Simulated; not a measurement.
Program: an electronic-structure code. Geometries: PBE0-D4/def2-TZVP. ΔE: electronic, gas phase. CBS: MP2 limit from def2 TZ/QZ plus the TZ coupled-cluster correction, frozen cores. This one scheme is used for every species. Functionals use def2-TZVPP. B3LYP here is the variant with VWN-RPA as its local correlation; programs differ in this. HSE06 is defined as in plane-wave codes. One conformer a species, not always the lowest.

Reaction (silylene formation by 1,1-elimination): `C=C(F)[SiH](O)O` → `C=C(O)F` + `O[SiH]`

`C=C(F)[SiH](O)O`:

Cartesian coordinates in Å:
```
C -1.582 0.227 0.978
C -0.525 0.694 0.334
F -0.522 1.995 -0.071
Si 1.036 -0.242 -0.135
O 0.763 -1.851 -0.110
O 1.461 0.264 -1.634
H -2.443 0.848 1.198
H -1.585 -0.806 1.302
H 2.119 -0.021 0.844
H 0.176 -2.211 -0.777
H 1.103 1.103 -1.928
```

`C=C(O)F`:

```xyz
7

C     0.304    1.000   -0.207
C    -0.042   -0.267   -0.073
O    -0.521   -0.843    1.031
F     0.057   -1.141   -1.081
H     0.678    1.354   -1.154
H     0.208    1.671    0.632
H    -0.684   -1.774    0.851
```

`O[SiH]`:

```xyz
4

O    -0.052   -0.420    0.652
Si    0.386    0.354   -0.747
H     0.645   -0.956    1.040
H    -0.978    1.022   -0.945
```

Task: Is it downhill or uphill in electronic energy at CCSD(T)/CBS, and by how much? (Best estimate.)

Result: Computed: Uphill: ΔE = +82.1 kcal/mol.

Task: What do these levels give: BLYP-D4, B3LYP-D4, ωB97X-V, ωB97M-V, PBE-QIDH, r2SCAN, r2SCAN0, HSE06, BHLYP, CAM-B3LYP, RPA@PBE/def2-TZVPP, SCS-MP2/def2-QZVPP? (Estimate.)

Result: The calculation gave: BLYP-D4 74.7, B3LYP-D4 78.4, ωB97X-V 80.9, ωB97M-V 78.4, PBE-QIDH 82.8, r2SCAN 81.8, r2SCAN0 83.2, HSE06 77.1, BHLYP 79.8, CAM-B3LYP 78.1, RPA@PBE/def2-TZVPP 74.5, SCS-MP2/def2-QZVPP 83.4 kcal/mol.

Largest T1 diagnostic among the species: 0.016.

From BLYP to BHLYP (50 % exact exchange), in def2-TZVPP and without D4, ΔE moves by +10.1 kcal/mol. The D4 term adds +3.9 kcal/mol with B3LYP and +2.1 kcal/mol with PBE0; it sums over pairs of atoms, weighted by their polarisabilities, and B3LYP, whose exchange is more repulsive, gets the larger term.

Wall-clock times of runs on species here (4 to 11 atoms): BLYP-D4/def2-TZVPP single point (3 runs), 0.3 to 2.2 s each on 2 to 4 threads; B3LYP-D4/def2-TZVPP single point (3 runs), 0.4 to 8.5 s each on 2 to 4 threads; B97M-V/def2-TZVPP single point (3 runs), 1.1 to 8.5 s each on 2 to 4 threads; CCSD(T)/def2-QZVPP single point, 8.5 s on 4 threads; MP2/def2-QZVPP single point (2 runs), 11 to 42 s each on 2 to 4 threads; PBE0-D4/def2-TZVP vibrational analysis (3 runs), 6 s to 2.4 min each on 2 to 4 threads. They ran on Arm Neoverse N1 or Arm Neoverse V2 (where recorded). Some hosts were shared with other jobs. The program was a development build.
